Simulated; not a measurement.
Reactions of `N[Si](N)(N)Br`.

Gas-phase electronic energies from the program, PBE0-D4/def2-TZVP geometries. CCSD(T)/CBS is the MP2 limit (def2-TZVPP, def2-QZVPP) plus CCSD(T) − MP2 in def2-TZVPP, frozen cores. This one scheme is used for every species. For Br outer-core shells are correlated without core-valence functions, which leaves a few kJ/mol of doubt a bond. Scalar relativity is left out up to krypton. Each species was taken in one conformer, which may not be the lowest.

(1) Order these by ΔE at CCSD(T)/CBS, lowest first. (Estimate.)
A. `N[Si](N)(N)Br` + H₂O → `N[Si](N)(N)O` + HBr
B. `N[Si](N)(N)Br` + CH₄ → `C[Si](N)(N)N` + HBr
C. `N[Si](N)(N)Br` + HCl → `N[Si](N)(Cl)Br` + NH₃
D. `N[Si](N)(N)Br` → `NN` + `N[Si]Br`
E. `N[Si](N)(N)Br` + ethylene → `C=C[Si](N)(N)Br` + NH₃

Largest T1 diagnostic: 0.011, for `N[Si]Br`.

## Answers

(1) C (-0.40 eV), A (-0.02 eV), E (+0.59 eV), B (+1.22 eV), D (+4.59 eV).

Wall times of runs on species here: MP2/def2-QZVPP single point (6 runs), 6 to 32 s each. They ran on 2 to 4 threads of various AMD EPYC, Arm Neoverse and Intel Xeon processors, plus one NVIDIA H100 GPU for one of the runs. Shared hosts and GPUs; development build.
